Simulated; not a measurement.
Values are calculated unless marked as measured or tabulated.
Species: Po+. Configuration: [Hg] 6p2.75 5f0.25 (fractional occupations, a model configuration). Level of theory: scalar-relativistic Kohn-Sham, TASK exchange with Perdew-Wang LDA correlation, spin-polarised, spherical densities, finite nucleus; open shells are filled with parallel spins first (spin-orbit coupling, left out, can overturn this in heavy ions); meta-GGA in the generalised Kohn-Sham scheme; Fermi nuclear charge, rms radius 5.5628 fm (a radial shooting solver on a logarithmic mesh with Libxc functionals).

Unscreened Slater integrals over Kohn-Sham orbitals (eV). They are taken over the spin-up orbitals.

F0(5f,5f): 1.7474
F2(5f,5f): 1.0237
F4(5f,5f): 0.69969
F6(5f,5f): 0.52403
F0(5f,6p): 2.1280
F2(5f,6p): 0.13474
G2(5f,6p): 0.011069
G4(5f,6p): 0.0070633
F0(5f,6s): 2.1288
G3(5f,6s): 0.0047759
F0(5f,5d): 2.1296
F2(5f,5d): 0.032194
F4(5f,5d): 0.0026988
G1(5f,5d): 0.0023911
G3(5f,5d): 0.0013694
G5(5f,5d): 0.00094044
F0(6p,6p): 9.6943
F2(6p,6p): 5.2882
F0(6p,6s): 10.627
G1(6p,6s): 6.6422
F0(6p,5d): 11.908
F2(6p,5d): 3.7699
G1(6p,5d): 1.4021
G3(6p,5d): 1.2143
F0(6s,6s): 12.053
F0(6s,5d): 14.322
G2(6s,5d): 2.8182
F0(5d,5d): 20.858
F2(5d,5d): 10.895
F4(5d,5d): 7.2970

Derived for the open shells (J is the average intra-shell exchange parameter used in DFT+U). 6p: J = F2/5 = 1.058 eV. 5f: F4/F2 = 0.683, F6/F2 = 0.512, J = (286 F2 + 195 F4 + 250 F6)/6435 = 0.08706 eV.

Time and hardware: the calculation behind this needed 0.63 s of wall time on one thread (processor not recorded).
